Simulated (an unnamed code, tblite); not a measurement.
Removing and adding an electron: methyldiphenylsulfonium chloride, `C[S+](c1ccccc1)c1ccccc1.[Cl-]`. The state is a singlet with charge 0. Geometry: r2SCAN-D4/def2-SVP. The unnamed code, gas phase; energy differences of separate SCF runs; the oxidised species was run as a doublet alone; the reduced species was run as a doublet alone.

```xyz
28

C    -0.591    0.771    2.423
S     0.674    1.002    1.134
C     0.845   -0.835    0.798
C    -0.181   -1.636    0.282
C     0.042   -3.003    0.106
C     1.282   -3.564    0.441
C     2.302   -2.757    0.949
C     2.085   -1.385    1.127
C    -0.209    1.386   -0.393
C     0.399    0.994   -1.587
C    -0.232    1.295   -2.798
C    -1.460    1.960   -2.803
C    -2.052    2.347   -1.595
C    -1.421    2.079   -0.378
H    -1.486    0.317    1.978
H    -0.765    1.775    2.831
H    -0.141    0.089    3.157
H    -1.143   -1.195    0.003
H    -0.754   -3.635   -0.298
H     1.451   -4.635    0.298
H     3.272   -3.192    1.205
H     2.880   -0.743    1.521
H     1.351    0.456   -1.580
H     0.243    1.002   -3.739
H    -1.955    2.189   -3.751
H    -3.003    2.886   -1.596
H    -1.823    2.458    0.564
Cl    0.392    3.574    1.701
```

The xTB rows come from tblite.

```csv
level,−HOMO (eV),vertical IE (eV),−LUMO (eV),vertical EA (eV),HOMO–LUMO gap (eV),IE − EA (eV)
GFN1-xTB,11.43,13.46,8.47,6.25,2.95,7.21
GFN2-xTB,9.25,12.20,7.27,5.11,1.98,7.08
```

Problem. Estimate the rows for PBE-D4/def2-SVP, PBE0-D4/def2-SVP.

Solution. 
```json
{"level": "PBE-D4/def2-SVP", "−HOMO (eV)": "4.33", "vertical IE (eV)": "7.46", "−LUMO (eV)": "2.06", "vertical EA (eV)": "–", "HOMO–LUMO gap (eV)": "2.27", "IE − EA (eV)": "–", "remarks": "–"}
{"level": "PBE0-D4/def2-SVP", "−HOMO (eV)": "5.55", "vertical IE (eV)": "7.67", "−LUMO (eV)": "1.25", "vertical EA (eV)": "-0.20", "HOMO–LUMO gap (eV)": "4.30", "IE − EA (eV)": "7.87", "remarks": "HOMO above zero (-1 doublet)"}
```

Relaxing the reduced species (r2SCAN-D4/def2-SVP) changes its energy by -0.89 eV at PBE0-D4/def2-SVP, so the adiabatic electron affinity to this nearest minimum is 0.68 eV. On the way the bond S2–Cl28 breaks. The highest occupied level of the relaxed charge -1 doublet lies above zero (up to 0.14 eV). By energy differences its removal costs 0.68 eV (each at its own geometry, to the charge 0 singlet, at PBE0-D4/def2-SVP); self-interaction error and the lack of diffuse functions both raise the level.  Run but left out: PBE-D4/def2-SVP (charge -1 doublet: an occupied level 0.02 eV above an empty one).   A HOMO above zero means that the electron is unbound at that level or that self-interaction error raises the level; the energy of removing that electron tells which. Raw xTB energy differences between charge states are shifted by several eV; the methods need an empirical correction for them. Sets without diffuse functions give affinities that are too small. A negative affinity means that the extra electron isn't bound; its size then hangs on the basis.

Wall-clock times with 28 atoms in the input: PBE-D4/def2-SVP single point in the unnamed code (2 runs), 5.5 to 18 s each on 4 threads; PBE0-D4/def2-SVP single point in the unnamed code (4 runs), 12 to 50 s each on 4 threads. They ran on Arm Neoverse V2. Each time covers all that its run computed. The hosts were shared, so the times are rough. The unnamed code was a development build.
